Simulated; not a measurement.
Program: an electronic-structure code.

Input:

```yaml
crystal:
  periodic: [false, false, false]
  atoms:
    - { symbol: O, position_ang: [1.17998, -0.749058, -0.804762] }
    - { symbol: B, position_ang: [0.160887, -0.531418, 0.057447] }
    - { symbol: O, position_ang: [-0.279201, -1.488004, 0.899926] }
    - { symbol: C, position_ang: [-0.560262, 0.902633, 0.084984] }
    - { symbol: F, position_ang: [-0.098723, 1.6405, -0.976791] }
    - { symbol: F, position_ang: [-0.235505, 1.572029, 1.220986] }
    - { symbol: H, position_ang: [1.353679, 0.035537, -1.340097] }
    - { symbol: H, position_ang: [0.2303, -2.303551, 0.829451] }
    - { symbol: H, position_ang: [-1.662655, 0.875033, 0.011657] }
magnetization:
  spin_polarized: true
  initial_magnetization: 1
basis:
  gaussian: { orbitals: def2-SVP }
hamiltonian:
  xc: pbe0
neb:
  order_check: false
  images: 9
  f_tol: 0.05
  max_iterations: 3
  final_atoms:
    - { symbol: O, position_ang: [1.09398202, -0.77966121, -1.21740118] }
    - { symbol: B, position_ang: [0.32421819, -0.61934344, -0.12108359] }
    - { symbol: O, position_ang: [0.20780833, -1.62625362, 0.76966818] }
    - { symbol: C, position_ang: [-0.47762668, 0.75522397, 0.10389149] }
    - { symbol: F, position_ang: [0.19861874, 1.79323609, -0.4696472] }
    - { symbol: F, position_ang: [-0.60956881, 1.01202994, 1.43772997] }
    - { symbol: H, position_ang: [1.15344233, 0.03043311, -1.73534435] }
    - { symbol: H, position_ang: [-0.30407597, -1.36756729, 1.5433446] }
    - { symbol: H, position_ang: [-1.49829814, 0.75560346, -0.32835692] }
  initial_path:
    images:
      - { positions_ang: [[1.17998, -0.749058, -0.804762], [0.160887, -0.531418, 0.057447], [-0.279201, -1.488004, 0.899926], [-0.560262, 0.902633, 0.084984], [-0.098723, 1.6405, -0.976791], [-0.235505, 1.572029, 1.220986], [1.353679, 0.035537, -1.340097], [0.2303, -2.303551, 0.829451], [-1.662655, 0.875033, 0.011657]] }
      - { positions_ang: [[1.289241, -0.69616247, -0.74948717], [0.18573961, -0.53934999, 0.02599582], [-0.29065147, -1.56882952, 0.72999763], [-0.54806264, 0.87095023, 0.10768377], [-0.20996126, 1.61235005, -0.97275262], [-0.18253916, 1.55304759, 1.21866787], [1.41351972, -0.05172213, -1.37636656], [0.0793299, -2.01746012, 0.87646572], [-1.64811571, 0.79087735, 0.12259654]] }
      - { positions_ang: [[1.398502, -0.64326694, -0.69421234], [0.21059222, -0.54728198, -0.00545537], [-0.30210194, -1.64965504, 0.56006926], [-0.53586327, 0.83926746, 0.13038354], [-0.32119951, 1.58420011, -0.96871425], [-0.12957331, 1.53406619, 1.21634974], [1.47336045, -0.13898127, -1.41263612], [-0.07164021, -1.73136924, 0.92348045], [-1.63357642, 0.7067217, 0.23353609]] }
      - { positions_ang: [[1.50776299, -0.59037141, -0.63893751], [0.23544484, -0.55521396, -0.03690655], [-0.31355241, -1.73048055, 0.39014089], [-0.52366391, 0.80758469, 0.15308331], [-0.43243777, 1.55605016, -0.96467587], [-0.07660747, 1.51508478, 1.21403161], [1.53320117, -0.2262404, -1.44890568], [-0.22261031, -1.44527836, 0.97049517], [-1.61903712, 0.62256605, 0.34447563]] }
      - { positions_ang: [[1.61702399, -0.53747588, -0.58366268], [0.26029745, -0.56314595, -0.06835774], [-0.32500289, -1.81130607, 0.22021252], [-0.51146455, 0.77590192, 0.17578308], [-0.54367602, 1.52790022, -0.96063749], [-0.02364163, 1.49610338, 1.21171348], [1.59304189, -0.31349953, -1.48517524], [-0.37358041, -1.15918747, 1.0175099], [-1.60449783, 0.5384104, 0.45541518]] }
      - { positions_ang: [[1.72628499, -0.48458035, -0.52838785], [0.28515006, -0.57107794, -0.09980892], [-0.33645336, -1.89213159, 0.05028414], [-0.49926519, 0.74421915, 0.19848285], [-0.65491428, 1.49975027, -0.95659911], [0.02932422, 1.47712197, 1.20939535], [1.65288262, -0.40075867, -1.5214448], [-0.52455052, -0.87309659, 1.06452462], [-1.58995854, 0.45425475, 0.56635472]] }
      - { positions_ang: [[1.5998244, -0.54359652, -0.66619051], [0.29296369, -0.58073104, -0.10406386], [-0.22760102, -1.838956, 0.19416095], [-0.49493749, 0.74642011, 0.17956458], [-0.48420768, 1.55844743, -0.85920873], [-0.09845439, 1.38410357, 1.25506227], [1.55299456, -0.31452031, -1.56422471], [-0.48045561, -0.97199073, 1.16028862], [-1.57162646, 0.51452449, 0.3874124]] }
      - { positions_ang: [[1.4733638, -0.60261269, -0.80399318], [0.30077731, -0.59038414, -0.10831879], [-0.11874868, -1.7857804, 0.33803776], [-0.49060979, 0.74862108, 0.16064631], [-0.31350107, 1.6171446, -0.76181835], [-0.22623299, 1.29108516, 1.3007292], [1.4531065, -0.22828196, -1.60700462], [-0.4363607, -1.07088487, 1.25605261], [-1.55329438, 0.57479423, 0.20847007]] }
      - { positions_ang: [[1.34690321, -0.66162887, -0.94179585], [0.30859094, -0.60003724, -0.11257373], [-0.00989635, -1.73260481, 0.48191456], [-0.48628209, 0.75082204, 0.14172804], [-0.14279447, 1.67584176, -0.66442797], [-0.3540116, 1.19806675, 1.34639612], [1.35321844, -0.1420436, -1.64978453], [-0.39226579, -1.16977901, 1.35181661], [-1.5349623, 0.63506397, 0.02952774]] }
      - { positions_ang: [[1.22044261, -0.72064504, -1.07959851], [0.31640456, -0.60969034, -0.11682866], [0.09895599, -1.67942921, 0.62579137], [-0.48195439, 0.753023, 0.12280977], [0.02791214, 1.73453892, -0.56703758], [-0.48179021, 1.10504835, 1.39206304], [1.25333038, -0.05580525, -1.69256444], [-0.34817088, -1.26867315, 1.44758061], [-1.51663022, 0.69533371, -0.14941459]] }
      - { positions_ang: [[1.09398202, -0.77966121, -1.21740118], [0.32421819, -0.61934344, -0.12108359], [0.20780833, -1.62625362, 0.76966818], [-0.47762668, 0.75522397, 0.10389149], [0.19861874, 1.79323609, -0.4696472], [-0.60956881, 1.01202994, 1.43772997], [1.15344233, 0.03043311, -1.73534435], [-0.30407597, -1.36756729, 1.5433446], [-1.49829814, 0.75560346, -0.32835692]] }
```

Run as:

```bash
$ dft run input.yaml --threads 2 --pin off --max-ram 3072MiB --backend cpu --events-out ev --progress --plain --runs-dir out
```

What happens when this is run?

The input was rejected before any iteration.

```
Error: a molecule whose nuclei and cores have a total charge of 48 cannot have a net charge of 0 together with 1 unpaired electrons
```

Cost: the PBE0/def2-SVP path search behind this (9 atoms in its input) lasted 0.03 s of wall time on 2 threads of Arm Neoverse V2. The host was shared, and the program was a development build.
